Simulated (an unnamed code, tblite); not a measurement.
Cost and result up the ladder for Zr(SMe)F3 (CH3F3SZr) (9 atoms). Charge 0, multiplicity 1. Geometry: PBE-D4/def2-SVP.

```
atom   x (Å)   y (Å)   z (Å)
 Zr1  -0.351   1.219  -0.807
  S2   1.079   0.557   1.039
  C3   0.451  -1.179   0.910
  H4  -0.091  -1.440   1.838
  H5   1.313  -1.858   0.772
  H6  -0.240  -1.347   0.053
  F7   0.087   0.135  -2.323
  F8  -0.084   3.076  -1.156
  F9  -2.164   0.836  -0.325
```

The unnamed code on 4 threads of Arm Neoverse V1 on a shared host; xTB runs through tblite on one thread. Times are rough, summed over both states, and most runs start from the orbitals of an earlier one. PBE0-D4/def2-TZVP serves as the yardstick here, not as an exact answer. Differences are given only for rows in sets of like size (and for xTB, whose basis is part of the method), since another set adds its own error. The other state is a doublet.

In the def2 sets Zr takes a core potential; there is no spin–orbit coupling. The xTB rows come from tblite. Correlated methods freeze 9 core orbitals; core or outer-core shells of Zr are correlated, in sets that lack core-valence functions. The rows differ in basis, and correlated rows in double-zeta sets carry the largest basis error.

Correlated methods converge slowly with the basis, most of all in double-zeta sets.

Raw xTB energies of ions are shifted by several eV.

```json
{"level": "GFN1-xTB", "functions": "40", "vertical IE (eV)": "14.97", "difference from PBE0-D4/def2-TZVP (eV)": "5.21"}
{"level": "PBE-D4/def2-TZVP (with forces)", "functions": "219", "vertical IE (eV)": "9.62", "difference from PBE0-D4/def2-TZVP (eV)": "-0.13"}
{"level": "GFN2-xTB", "functions": "37", "vertical IE (eV)": "14.17", "difference from PBE0-D4/def2-TZVP (eV)": "4.41"}
{"level": "r2SCANh-D4/def2-TZVP", "functions": "219", "vertical IE (eV)": "9.71", "difference from PBE0-D4/def2-TZVP (eV)": "-0.04"}
{"level": "PBE0-D4/def2-TZVP", "functions": "219", "vertical IE (eV)": "9.75", "difference from PBE0-D4/def2-TZVP (eV)": "0.00"}
{"level": "CCSD(T)/def2-SVP", "functions": "120", "vertical IE (eV)": "9.55", "difference from PBE0-D4/def2-TZVP (eV)": "–"}
```

Problem. Estimate how long each takes.

Solution. PBE-D4/def2-TZVP (with forces) 7.3 s; PBE0-D4/def2-TZVP 12 s; r2SCANh-D4/def2-TZVP 20 s; CCSD(T)/def2-SVP 1.9 min. On shared hardware such times vary by a factor of up to 3.
